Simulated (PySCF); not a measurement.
Distorted geometries of [Gd(C4H4)H2]−

[Gd(C4H4)H2]− (singlet in the valence; each metal's 4f electrons, 7 of them, lie in its core potential, out of spins and levels). PySCF 2.14.0, RKS TPSS, Gd lcecp-1-SVP with ECP53, C def2-SVP, H def2-SVP; non-relativistic Hamiltonian with scalar-relativistic core potentials where named; density fitting; no spin-orbit coupling. Relaxed geometry:

```xyz
11

Gd    0.1557    0.0000   -0.6040
C     0.6928    0.7601    1.6673
C    -0.7713    0.7076    1.8461
C    -0.7713   -0.7076    1.8461
C     0.6928   -0.7601    1.6673
H     1.4322    1.4314    2.1278
H    -1.5742    1.4559    1.7599
H    -1.5742   -1.4559    1.7599
H     1.4322   -1.4314    2.1278
H     1.6838    0.0000   -2.1656
H    -1.8571    0.0000   -1.3546
```

Task: Order these distorted geometries by energy above the relaxed one, lowest first.
A.
```xyz
11

Gd    0.1992    0.0873   -0.6208
C     0.5989    0.8651    1.5494
C    -0.7210    0.6729    1.9136
C    -0.7124   -0.8429    1.6820
C     0.6341   -0.6568    1.5155
H     1.4439    1.3843    2.1630
H    -1.6074    1.4312    1.7737
H    -1.6746   -1.4098    1.9869
H     1.5783   -1.4678    2.3273
H     1.6966   -0.0317   -2.1698
H    -1.8941   -0.0318   -1.4425
```
B.
```xyz
11

Gd    0.1464   -0.1819   -0.6651
C     0.8344    0.7438    1.7518
C    -0.7571    0.9728    1.6838
C    -0.8101   -0.3369    1.9246
C     0.5919   -1.1277    1.6535
H     1.6921    1.5172    2.2892
H    -1.6528    1.4532    1.7336
H    -1.5062   -1.2605    1.7859
H     1.3359   -1.7100    2.2038
H     1.5420    0.0699   -2.2804
H    -1.8750   -0.1399   -1.4025
```
C.
```xyz
11

Gd    0.1853    0.0162   -0.5695
C     0.6974    0.7721    1.6746
C    -0.8268    0.7665    1.7697
C    -0.7873   -0.7410    1.8316
C     0.7543   -0.7412    1.6944
H     1.4146    1.4375    2.1482
H    -1.5862    1.4224    1.7881
H    -1.5320   -1.4665    1.7270
H     1.4048   -1.4203    2.1336
H     1.6755   -0.0392   -2.1682
H    -1.8581   -0.0063   -1.3511
```

Result: C (0.65 eV), A (2.78 eV), B (4.12 eV).

Task: Which forces (eV/Å) act in the one that lies 0.65 eV up?

Result: 
```
Gd  -0.32 -0.17 -0.69
C   -1.32 -0.24  0.33
C    4.96 -6.12  0.46
C    3.17  4.22 -0.14
C   -4.23  1.91 -0.69
H    0.25  0.40  0.11
H   -2.96  2.86 -0.14
H   -1.54 -1.56 -0.25
H    1.73 -1.34  0.94
H    0.06  0.02  0.00
H    0.19  0.02  0.05
```
Forces carry noise of the integration grid, about 0.01 to 0.03 eV/Å.

No frequency check is given that shows the relaxed geometry to be a minimum. An lcecp potential fixes the number of 4f electrons, so in runs with it no electron can move into or out of that shell.

Cost: 4 timed runs behind this (inputs of 11 atoms) needed 8.2 to 78 s of wall time each, on 2 threads of Arm Neoverse V2. The hosts were shared with other jobs, which can slow a run.
